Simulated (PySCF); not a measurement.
Isomers of C7H18N2, mass 130.147 u with the commonest isotopes. The calculation used PBE0/pcSseg-1 in PySCF (dipole) on a GFN2-xTB geometry, gas phase. One conformer each, none proved a minimum here; rigid rotors.

Question: Order these by rotational constant C, largest first.
A. `[CH3:1][CH2:2][N:3]([CH3:4])[N:5]([CH3:6])[CH:7]([CH3:8])[CH3:9]` with C1–C2–N3–C4 -170°, C2–N3–N5–C6 83°, N3–N5–C7–C8 168°
B. `[CH3:1][CH2:2][NH:3][NH:4][CH2:5][C:6]([CH3:7])([CH3:8])[CH3:9]` with C1–C2–N3–N4 -171°, C2–N3–N4–C5 -55°, N3–N4–C5–C6 -166°
C. `[CH3:1][N:2]([CH3:3])[NH:4][CH2:5][C:6]([CH3:7])([CH3:8])[CH3:9]` with C1–N2–N4–C5 152°, N2–N4–C5–C6 -156°
D. `[CH3:1][CH:2]([CH3:3])[NH:4][NH:5][C:6]([CH3:7])([CH3:8])[CH3:9]` with C1–C2–N4–N5 -167°, C2–N4–N5–C6 144°
E. `[CH3:1][CH2:2][NH:3][N:4]([CH3:5])[C:6]([CH3:7])([CH3:8])[CH3:9]` with C1–C2–N3–N4 176°, C2–N3–N4–C5 88°

Answer: A (1091 MHz), E (878.7 MHz), D (770.4 MHz), C (753.8 MHz), B (641.7 MHz).

Question: Order these by rotational constant B, smallest first.
A. `[CH3:1][CH2:2][N:3]([CH3:4])[N:5]([CH3:6])[CH:7]([CH3:8])[CH3:9]` with C1–C2–N3–C4 -170°, C2–N3–N5–C6 83°, N3–N5–C7–C8 168°
B. `[CH3:1][CH:2]([CH3:3])[NH:4][NH:5][C:6]([CH3:7])([CH3:8])[CH3:9]` with C1–C2–N4–N5 -167°, C2–N4–N5–C6 144°
C. `[CH3:1][N:2]([CH3:3])[NH:4][CH2:5][C:6]([CH3:7])([CH3:8])[CH3:9]` with C1–N2–N4–C5 152°, N2–N4–C5–C6 -156°
D. `[CH3:1][CH2:2][NH:3][N:4]([CH3:5])[C:6]([CH3:7])([CH3:8])[CH3:9]` with C1–C2–N3–N4 176°, C2–N3–N4–C5 88°
E. `[CH3:1][CH2:2][NH:3][NH:4][CH2:5][C:6]([CH3:7])([CH3:8])[CH3:9]` with C1–C2–N3–N4 -171°, C2–N3–N4–C5 -55°, N3–N4–C5–C6 -166°

Answer: E (654.8 MHz), C (803.9 MHz), B (826.9 MHz), D (986.7 MHz), A (1203 MHz).

Question: Order these by out-of-plane moment Σ m c² = (Ia + Ib − Ic)/2, largest first.
A. `[CH3:1][CH2:2][NH:3][N:4]([CH3:5])[C:6]([CH3:7])([CH3:8])[CH3:9]` with C1–C2–N3–N4 176°, C2–N3–N4–C5 88°
B. `[CH3:1][CH2:2][N:3]([CH3:4])[N:5]([CH3:6])[CH:7]([CH3:8])[CH3:9]` with C1–C2–N3–C4 -170°, C2–N3–N5–C6 83°, N3–N5–C7–C8 168°
C. `[CH3:1][CH2:2][NH:3][NH:4][CH2:5][C:6]([CH3:7])([CH3:8])[CH3:9]` with C1–C2–N3–N4 -171°, C2–N3–N4–C5 -55°, N3–N4–C5–C6 -166°
D. `[CH3:1][CH:2]([CH3:3])[NH:4][NH:5][C:6]([CH3:7])([CH3:8])[CH3:9]` with C1–C2–N4–N5 -167°, C2–N4–N5–C6 144°

Answer: B (105.00 u·Å²), A (68.03 u·Å²), D (65.82 u·Å²), C (64.40 u·Å²).

```csv
SMILES,point group,Ia (u·Å²),Ib (u·Å²),Ic (u·Å²),κ,μa (D),μb (D),μc (D)
CCNNCC(C)(C)C,C1,144.61,771.76,787.56,-0.99,0.07,1.57,0.03
CN(C)NCC(C)(C)C,C1,170.63,628.68,670.43,-0.95,0.61,0.87,0.74
CCNN(C)C(C)(C)C,C1,198.99,512.18,575.12,-0.87,0.21,1.00,0.60
CCN(C)N(C)C(C)C,C1,253.11,420.12,463.24,-0.75,0.14,1.08,0.01
CC(C)NNC(C)(C)C,C1,176.50,611.15,656.02,-0.95,0.21,0.64,1.09
```

Time and hardware: 5 timed runs behind this (PBE0/pcSseg-1 NMR shielding; inputs of 27 atoms) needed 51 s to 3 min of wall time each (median 2.7 min), on one thread of Arm Neoverse V2 or Intel Xeon Platinum 8488C (where recorded). Some hosts were shared with other jobs.
